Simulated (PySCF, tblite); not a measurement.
Isomers of C4H11NOSi3, one GFN2-xTB conformer each. Single-point energies are computed at PBE0/pcSseg-1 (PySCF, gas phase, no added dispersion term), electronic only.

Question: Rank them by PBE0/pcSseg-1 energy, lowest first (kJ/mol).
A. `[CH3:1][C@@:2]([C:3]#[N:4])([CH:5]=[O:6])[SiH:7]([SiH3:8])[SiH3:9]` with C1–C2–C5–O6 178°, C1–C2–Si7–Si8 53°
B. `[CH3:1][O:2][Si@@H:3]1[CH2:4][C@@H:5]([C:6]#[N:7])[SiH2:8][SiH2:9]1` with C1–O2–Si3–C4 177°, O2–Si3–C4–C5 -154°, Si3–C4–C5–C6 -64°, C4–C5–Si8–Si9 -43°, C5–Si8–Si9–Si3 15°
C. `[CH3:1][O:2][C@@H:3]1[CH2:4][Si@H:5]([C:6]#[N:7])[SiH2:8][SiH2:9]1` with C1–O2–C3–C4 -81°, O2–C3–C4–Si5 -47°, C3–C4–Si5–C6 85°, C4–Si5–Si8–Si9 3°, Si5–Si8–Si9–C3 21°
D. `[CH2:1]=[C:2]1[CH:3]=[CH:4][O:5][Si@@H:6]1[N:7]([SiH3:8])[SiH3:9]` with O5–Si6–N7–Si8 -16°
E. `[CH3:1]/[N:2]=[CH:3]\[C@@H:4]1[SiH2:5][SiH2:6][SiH2:7][C:8]1=[O:9]` with N2–C3–C4–Si5 -97°, C3–C4–Si5–Si6 -79°, C4–Si5–Si6–Si7 -16°, Si5–Si6–Si7–C8 -6°, Si6–Si7–C8–O9 -134°

Answer: D (0.0), B (95.0), C (185.2), E (247.5), A (253.4).

As drawn, the lowest has an Si–O bond and a C=C bond outside aromatic rings, which the highest lacks; the highest has a C=O bond, a C≡N group and an Si–Si bond, which the lowest lacks. Neighbours about 10 kJ/mol apart or less (C/N=C\[C@@H]1[SiH2][SiH2][SiH2]C1=O and C[C@@](C#N)(C=O)[SiH]([SiH3])[SiH3]) can change places with a better method, another conformer or zero-point energy. GFN2-xTB itself gives, in the same order: 0.0, 250.9, 428.2, 382.2, 391.9. Both levels put the same isomer lowest; measured from each level's own lowest isomer, the values differ by up to 243.0 kJ/mol (CO[C@@H]1C[Si@H](C#N)[SiH2][SiH2]1: 428.2 against 185.2).

Question: Which frontier levels, dipoles and rotational constants go with these structures?

Answer: 
```tsv
SMILES	HOMO (eV, PBE0/pcSseg-1)	LUMO (eV)	dipole (D)	A, B, C (MHz)
C=C1C=CO[Si@@H]1N([SiH3])[SiH3]	-6.30	-0.94	0.76	1468, 820.4, 623.0
CO[Si@@H]1C[C@@H](C#N)[SiH2][SiH2]1	-7.70	-1.07	4.01	1510, 708.2, 598.5
CO[C@@H]1C[Si@H](C#N)[SiH2][SiH2]1	-7.72	-1.03	3.89	1321, 897.8, 691.1
C/N=C\[C@@H]1[SiH2][SiH2][SiH2]C1=O	-6.80	-1.72	2.39	1339, 746.7, 618.8
C[C@@](C#N)(C=O)[SiH]([SiH3])[SiH3]	-8.03	-1.93	4.46	1084, 892.3, 675.0
```

Question: What happens when harmonic zero-point energies from GFN2-xTB frequencies are added?

Answer: 
```
                             SMILES  ZPE (kJ/mol)  electronic (kJ/mol)  with ZPE (kJ/mol)
    C=C1C=CO[Si@@H]1N([SiH3])[SiH3]         343.2                  0.0                0.0
CO[Si@@H]1C[C@@H](C#N)[SiH2][SiH2]1         356.7                 95.0              108.4
 CO[C@@H]1C[Si@H](C#N)[SiH2][SiH2]1         354.7                185.2              196.7
C/N=C\[C@@H]1[SiH2][SiH2][SiH2]C1=O         348.2                247.5              252.5
C[C@@](C#N)(C=O)[SiH]([SiH3])[SiH3]         336.0                253.4              246.2
```

The zero-point energies span 20.7 kJ/mol. The lowest isomer stays, but the order above it changes.

Wall-clock times with 20 atoms in the input: PBE0/pcSseg-1 NMR shielding in PySCF (5 runs), 64 s to 1.7 min each. They ran on one thread of various Arm Neoverse and Intel Xeon processors. The times give a sense of scale. The hosts were shared, so the times are rough.
